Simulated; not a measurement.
Relaxation path of C4H6Si (intended: SMILES C1=C[SiH2]C=C1) (unrefined distance-geometry conformer 1). Calculation: PBE0-D3(BJ)/def2-TZVP, restricted.

SMILES: C1=C[SiH2]C=C1
```xyz
11

Si    -1.3104    -0.3164     0.1876
C      0.1072    -1.0778    -0.7544
C      1.1672    -0.4169    -0.3576
C      0.9638     0.8022     0.2932
C     -0.2700     1.2030     0.4633
H     -1.5382    -1.0076     1.4429
H     -2.4669    -0.0813    -0.6310
H      0.0225    -1.9005    -1.4752
H      2.1804    -0.8534    -0.5552
H      1.7992     1.4473     0.6731
H     -0.6549     2.2013     0.7134
```
Charge 0, spin multiplicity 1.

Energy above the end point at the optimiser's evaluations (trial steps that it rejected included):

```
evaluation | kcal/mol
        1 | ############################## 19.48
        2 | ####### 4.86
        3 | ### 1.86
        4 | # 0.81
        5 |  0.04
        6 |  0.03
        7 |  0.00
        8 |  0.00
```

Distances along the way (Å):

```json
[
 {"evaluation": "1", "C3–C4": "1.40", "Si1–H7": "1.44", "Si1–H6": "1.45"},
 {"evaluation": "2", "C3–C4": "1.44", "Si1–H7": "1.47", "Si1–H6": "1.48"},
 {"evaluation": "3", "C3–C4": "1.47", "Si1–H7": "1.48", "Si1–H6": "1.50"},
 {"evaluation": "5", "C3–C4": "1.48", "Si1–H7": "1.49", "Si1–H6": "1.49"},
 {"evaluation": "6", "C3–C4": "1.47", "Si1–H7": "1.49", "Si1–H6": "1.49"},
 {"evaluation": "8", "C3–C4": "1.48", "Si1–H7": "1.49", "Si1–H6": "1.49"}
]
```

Outcome: the intended bonds are there; minimum (C2v).
